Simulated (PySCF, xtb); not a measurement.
Si(CCH)(Cl)(Me)2 (C₄H₇ClSi), SMILES C(#C)[Si](C)(Cl)C.

Harmonic wavenumbers (cm⁻¹) from xtb with GFN2-xTB at its own minimum, in rising order: 91, 97, 105, 108, 158, 164, 186, 285, 292, 436, 627, 680, 682, 722, 757, 803, 832, 851, 861, 1376, 1378, 1476, 1479, 1479, 1484, 2206, 3034, 3037, 3041, 3043, 3049, 3050, 3355.

What does PySCF with B3LYP-D3(BJ)/def2-SVP give at its own minimum? (An estimate is asked for; the answer gives what the named calculation found.)

112, 123, 160, 171, 193, 196, 221, 344, 361, 489, 605, 696, 700, 740, 749, 763, 800, 842, 866, 1272, 1276, 1424, 1425, 1430, 1438, 2151, 3032, 3033, 3124, 3126, 3137, 3137, 3455. Paired by order, the mean absolute difference is 46 cm⁻¹ and the zero-point energies are 58.9 and 59.5 kcal/mol.
